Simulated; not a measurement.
Problem. The mean radii <r> (bohr) of the occupied orbitals of an atom or ion are listed with their occupations. Calculated with a radial shooting solver on a logarithmic mesh with Libxc functionals: non-relativistic Kohn-Sham, TPSS, spin-polarised, spherical densities, point nucleus; meta-GGA in the generalised Kohn-Sham scheme.

| orbital | occ. | <r> |
|---|---|---|
| 1s down | 1 | 0.01801 |
| 1s up | 1 | 0.01801 |
| 2s up | 1 | 0.07564 |
| 2s down | 1 | 0.07564 |
| 2p up | 3 | 0.06388 |
| 2p down | 3 | 0.06388 |
| 3s up | 1 | 0.1895 |
| 3s down | 1 | 0.1895 |
| 3p up | 3 | 0.1802 |
| 3p down | 3 | 0.1802 |
| 3d up | 5 | 0.1569 |
| 3d down | 5 | 0.1568 |
| 4s up | 1 | 0.4051 |
| 4s down | 1 | 0.4053 |
| 4p up | 3 | 0.4055 |
| 4p down | 3 | 0.4058 |
| 4d up | 5 | 0.4032 |
| 4d down | 5 | 0.4036 |
| 4f up | 7 | 0.3906 |
| 4f down | 5 | 0.3912 |

Name the element and its charge. Open shells, if any, are filled with parallel spins first.

Solution. Z = 84, polonium, charge +26: Po26+ in [Kr] 4d10 4f12. The 1s radius gives Z: for a bare nucleus <r> = 1.5/Z, 0.01786 bohr for Z = 84, and screening makes it slightly larger (0.01801 here). The occupations add up to 58, and the charge is Z minus that.

Time and hardware: the run behind this needed 0.17 s of wall time on one thread (processor not recorded).
